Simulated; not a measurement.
C2H6GeOS can be A, `C=[CH][GeH]([OH])[SH]`, or B, `[CH3][GeH2][O]C=S`.

Calculated with an electronic-structure code (gas phase, PBE0-D4/def2-TZVP geometries, no zero-point term in ΔE). CCSD(T)/CBS is the MP2 limit (def2-TZVPP, def2-QZVPP) plus CCSD(T) − MP2 in def2-TZVPP, frozen cores. DFT in def2-TZVPP. B3LYP here is the variant with VWN-RPA as its local correlation; programs differ in this. For Ge outer-core shells are correlated without core-valence functions, which leaves a few kJ/mol of doubt a bond. Scalar relativity is left out up to krypton. One conformer a species, not always the lowest.

A:

```xyz
11

C     0.850    0.666   -1.561
C     1.119    0.303   -0.313
Ge   -0.135   -0.725    0.724
O    -1.457   -1.070   -0.418
S    -0.912    0.404    2.477
H     1.552    1.254   -2.147
H    -0.079    0.385   -2.046
H     2.056    0.596    0.154
H     0.420   -2.027    1.330
H    -2.269   -1.305    0.037
H    -1.144    1.519    1.764
```

B:

```xyz
11

C    -0.545    0.079   -1.829
Ge   -0.384    0.737   -0.019
O    -0.079   -0.753    0.992
C     0.891   -0.838    1.875
S     1.182   -2.133    2.796
H     0.394   -0.375   -2.146
H    -1.336   -0.669   -1.876
H    -0.791    0.898   -2.507
H    -1.679    1.339    0.542
H     0.825    1.658    0.222
H     1.521    0.057    1.950
```

(1) Which isomer does CCSD(T)/CBS put lower? Give the gap. (An estimate is asked.)

(2) Give E(B) − E(A) in kJ/mol with B2PLYP, CCSD/def2-TZVPP, B3LYP-D4, HF/def2-TZVPP, PBE0-D4, MP2/def2-TZVPP, CCSD(T)/def2-TZVPP. (Estimate.)

Largest T1 diagnostic: 0.015.

## Answers

(1) The program gave: A, by 86.7 kJ/mol.

(2) The calculation gave: B2PLYP 72.2, CCSD/def2-TZVPP 87.6, B3LYP-D4 72.2, HF/def2-TZVPP 89.1, PBE0-D4 74.1, MP2/def2-TZVPP 82.9, CCSD(T)/def2-TZVPP 82.9. None reverses the order clearly.

From PBE to PBE0 (25 % exact exchange), in def2-TZVPP and without D4, E(B) − E(A) moves by +11.3 kJ/mol. In def2-TZVPP, CCSD(T) changes the Hartree–Fock value by −6.2 kJ/mol (the triples alone add −4.7 kJ/mol) and MP2 changes it by −6.2 kJ/mol.

Wall times of runs on species here (11 atoms): PBE0-D4/def2-TZVPP single point (2 runs), 1.6 to 3.3 s each; B3LYP-D4/def2-TZVPP single point (2 runs), 2.4 to 5.5 s each; MP2/def2-QZVPP single point (2 runs), 12 to 26 s each; PBE0-D4/def2-TZVP relaxation (2 runs), 20 to 89 s each; PBE0-D4/def2-TZVP vibrational analysis, 85 s; CCSD(T)/def2-TZVPP single point (2 runs), 92 s to 4.4 min each. They ran on 4 threads of AMD EPYC 9R45 or Arm Neoverse V2. The hosts were shared, so the times are rough. The program was a development build.
